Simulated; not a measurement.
Trial structure: CH8Si3 (intended: SMILES C1[SiH2][SiH2][SiH2]1), positions of C1 and Si3 exchanged.

```xyz
12

C     -0.8426    -0.5262    -1.2120
Si     0.8643    -1.1574     0.0537
Si     0.7126     0.4450     1.0250
Si    -0.7378     1.2364     0.1282
H      1.6291     1.0616     0.9235
H      0.4642     0.2457     2.0876
H      2.1236    -1.2223    -0.7022
H      0.5413    -2.3305     0.8789
H     -0.4471    -0.2184    -2.5942
H     -2.0479    -1.3396    -0.9945
H     -0.3388     2.4570    -0.5876
H     -1.9210     1.3487     0.9935
```
Charge 0, spin multiplicity 1.

Where does a relaxation with PBE0/def2-TZVP, restricted take it?

After 9 energy evaluations the energy has fallen by 303.5 kcal/mol and it is the intended molecule with like atoms exchanged. Against the start: Newly counted as bonds: C1–H9 (1.47 → 1.09 Å), C1–H10 (1.47 → 1.09 Å). The end point (C2v): first-order saddle, 86i cm⁻¹. The lowest imaginary mode moves mainly H9, H10, H12, H7, H8.
Pushed off the saddle, the structure relaxes by a further 1.08 kcal/mol and now the bonds are those of the previous point (now against before: another conformation, Si–C–Si–Si torsions 25/26° against 0°). The end point (Cs): minimum.

Final geometry:
Bonds (Å): C1–Si2 1.899, C1–Si4 1.899, C1–H9 1.091, C1–H10 1.096, Si2–Si3 2.351, Si2–H7 1.490, Si2–H8 1.490, Si3–Si4 2.351, Si3–H5 1.486, Si3–H6 1.490, Si4–H11 1.490, Si4–H12 1.490; angles (°): Si2–C1–Si4 97.3, Si2–C1–H9 116.8, Si2–C1–H10 108.5, Si4–C1–H9 116.8, Si4–C1–H10 108.5, H9–C1–H10 108.3, C1–Si2–Si3 89.2, C1–Si2–H7 110.2, C1–Si2–H8 115.6, Si3–Si2–H7 110.5, Si3–Si2–H8 121.6, H7–Si2–H8 108.4, Si2–Si3–Si4 74.6, Si2–Si3–H5 121.9, Si2–Si3–H6 112.4, Si4–Si3–H5 121.9, Si4–Si3–H6 112.4, H5–Si3–H6 109.7, C1–Si4–Si3 89.2, C1–Si4–H11 110.2, C1–Si4–H12 115.6, Si3–Si4–H11 110.5, Si3–Si4–H12 121.6, H11–Si4–H12 108.4.

Bonds are judged by distance (1.2 times the sum of covalent radii, 1.32 for bridging hydrogen, 1.5 where pieces are held stiffly; atoms across a flat four-ring of two O, N, S or halogen bridges, and doubly bridged s-block atoms, are not joined).
